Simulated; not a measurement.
Isolated molecules relaxed with PBE0-D4/def2-TZVP; ΔE leaves out vibrations. CCSD(T)/CBS adds triple-zeta CCSD(T) − MP2 to the extrapolated MP2 energy (def2 sets, frozen cores). Double bonds are as drawn, so ΔE can hold a change between cis and trans. DFT in def2-TZVPP. B3LYP here is the variant with VWN-RPA as its local correlation; programs differ in this. One conformer a species, not always the lowest.

Reaction (redistribution): `N/C=N/[SiH3]` + `NC1N=C1[SiH3]` → `N/C=N/[SiH2]N` + `[SiH3]C1=NC1`

```csv
level,ΔE (kJ/mol),difference from CCSD(T)/CBS
PBE-D4,-91.4,14.0
B3LYP-D4,-99.5,5.9
ωB97X-V,-98.6,6.8
ωB97M-V,-103.5,1.9
r2SCAN,-100.0,5.4
PBE0,-95.9,9.5
CCSD/def2-TZVPP,-104.3,1.1
MP2/def2-QZVPP,-108.2,-2.8
SCS-MP2/def2-QZVPP,-106.7,-1.3
MP2/CBS(def2),-109.1,-3.7
CCSD(T)/CBS,-105.4,0
```

Largest T1 diagnostic among the species: 0.014.

From PBE to PBE0 (25 % exact exchange), in def2-TZVPP and without D4, ΔE moves by −4.2 kJ/mol.

CCSD(T)/CBS has its own doubt, a few kJ/mol and more with outer-core shells, so smaller differences from it don't rank the levels.

Wall times of runs on species here (9 to 12 atoms): PBE-D4/def2-TZVPP single point (4 runs), 1.5 to 2.5 s each on 2 to 4 threads; PBE0-D4/def2-TZVP vibrational analysis (2 runs), 68 to 74 s each on 2 threads. They ran on various Arm Neoverse and Intel Xeon processors. The hosts were shared with other jobs. The program was a development build.
